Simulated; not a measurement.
Results of a calculation; reference values are marked as such.
Species: N. Configuration: [He] 2s2 2p1 3p2 (not the ground configuration). Code: a radial shooting solver on a logarithmic mesh with Libxc functionals. Model: scalar-relativistic Kohn-Sham, XLYP, spin-polarised, spherical densities, point nucleus; open shells are filled with parallel spins first.

Local quantities along the radius. ELF = 1/(1 + alpha^2) is the electron localisation function; alpha = (tau - tau_W)/tau_unif compares the Pauli kinetic energy density with that of the uniform gas (summed over spins); s = |grad rho|/(2 (3 pi^2)^(1/3) rho^(4/3)) is the reduced gradient; 4 pi r^2 rho is in e/bohr. tau is taken from the large components.

r (bohr),ELF,alpha,s,4 pi r^2 rho
0.01687,1.000,0.001503,0.4169,0.5978
0.01902,1.000,0.001567,0.4205,0.7371
0.02162,1.000,0.001649,0.4250,0.9178
0.02438,1.000,0.001741,0.4300,1.122
0.02749,1.000,0.001852,0.4357,1.365
0.03099,1.000,0.001987,0.4423,1.652
0.03522,1.000,0.002165,0.4505,2.010
0.03971,1.000,0.002373,0.4593,2.399
0.04478,1.000,0.002634,0.4696,2.840
0.05089,1.000,0.002991,0.4823,3.367
0.05738,1.000,0.003427,0.4962,3.909
0.0647,1.000,0.004000,0.5124,4.487
0.07295,1.000,0.004769,0.5312,5.084
0.08291,1.000,0.005907,0.5548,5.718
0.09348,1.000,0.007425,0.5810,6.278
0.1054,1.000,0.009624,0.6119,6.768
0.1198,1.000,0.01318,0.6514,7.170
0.1351,1.000,0.01842,0.6958,7.391
0.1523,0.999,0.02687,0.7491,7.425
0.1717,0.998,0.04105,0.8135,7.248
0.1951,0.995,0.06822,0.8969,6.821
0.22,0.987,0.1160,0.9912,6.215
0.2481,0.958,0.2082,1.102,5.456
0.2819,0.857,0.4089,1.234,4.555
0.3179,0.614,0.7922,1.352,3.716
0.3584,0.306,1.507,1.422,2.975
0.4041,0.130,2.583,1.365,2.407
0.4593,0.073,3.571,1.099,2.046
0.5179,0.078,3.433,0.7378,1.947
0.5839,0.149,2.391,0.4609,2.042
0.6636,0.362,1.327,0.3542,2.277
0.7482,0.636,0.7559,0.3847,2.522
0.8436,0.811,0.4834,0.4776,2.693
0.9512,0.883,0.3638,0.6011,2.717
1.081,0.907,0.3206,0.7582,2.546
1.219,0.899,0.3347,0.9341,2.220
1.374,0.850,0.4194,1.147,1.790
1.562,0.677,0.6908,1.418,1.306
1.761,0.338,1.399,1.682,0.9076
1.986,0.099,3.011,1.822,0.6132
2.239,0.040,4.902,1.577,0.4400
2.545,0.051,4.316,0.8724,0.3749
2.869,0.147,2.408,0.3787,0.3947
3.235,0.358,1.339,0.3163,0.4491
3.676,0.549,0.9065,0.4753,0.4966
4.145,0.633,0.7622,0.6861,0.5009
4.674,0.656,0.7246,0.9292,0.4576
5.27,0.637,0.7545,1.220,0.3763
5.989,0.575,0.8600,1.620,0.2708
6.753,0.474,1.053,2.130,0.1771
7.614,0.340,1.393,2.844,0.1032
8.653,0.193,2.046,3.959,0.05102
9.757,0.090,3.179,5.547,0.02335
11,0.033,5.382,8.168,0.009402
12.4,0.010,10.19,13.00,0.003202
14.1,0.002,23.33,22.68,0.0008128
15.89,0.000,58.25,40.23,0.0001828

On this mesh the ELF has minima near r = 0.46, 2.2 bohr, which separate the shells, and maxima near 1.1 (0.91), 4.7 (0.66).

Timing: the run behind this took 0.16 s of wall time on one thread of Arm Neoverse N1. The host was shared, so the time is rough.
